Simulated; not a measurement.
Reaction (ligand exchange at the Al–C bond): `[CH3][AlH][Cl]` + `BCO` → `BC[O][AlH][Cl]` + CH₄

Computed with an electronic-structure code on PBE0-D4/def2-TZVP structures; ΔE is electronic, products minus reactants. CCSD(T)/CBS is the MP2 limit (def2-TZVPP, def2-QZVPP) plus CCSD(T) − MP2 in def2-TZVPP, frozen cores. This one scheme is used for every species. Functionals use def2-TZVPP. Each species was taken in one conformer, which may not be the lowest. Close contacts that the SMILES don't draw, and that count in the energies: O···B 1.68 Å in `BCO`.

| species | ωB97M-V energy (Eh) |
| --- | --- |
| `[CH3][AlH][Cl]` | -743.18134 |
| `BCO` | -141.13795 |
| `BC[O][AlH][Cl]` | -843.87893 |
| CH₄ | -40.49280 |

**Question.** Work out ΔE.

**Answer.** ΔE = (-843.87893) + (-40.49280) − (-743.18134) − (-141.13795) = -0.05244 Eh = -1.43 eV. CCSD(T)/CBS gives -1.46 eV.

Largest T1 diagnostic among the species: 0.012.

From PBE to PBE0 (25 % exact exchange), in def2-TZVPP and without D4, ΔE moves by −0.06 eV. In def2-TZVPP, CCSD(T) changes the Hartree–Fock value by +0.40 eV (the triples alone add +0.06 eV) and MP2 changes it by +0.40 eV. The D4 term adds −0.05 eV with B3LYP and −0.03 eV with PBE0; it sums over pairs of atoms, weighted by their polarisabilities, and B3LYP, whose exchange is more repulsive, gets the larger term.

B3LYP here is the variant with VWN-RPA as its local correlation; programs differ in this.

Wall-clock times of runs on species here (5 to 10 atoms): PBE0-D4/def2-TZVPP single point (4 runs), 0.25 to 2.8 s each on 2 to 4 threads; PBE0-D4/def2-TZVP vibrational analysis (3 runs), 1.7 to 58 s each on 2 threads. They ran on Arm Neoverse V1 or Arm Neoverse V2 (where recorded). Some hosts were shared with other jobs. The program was a development build.
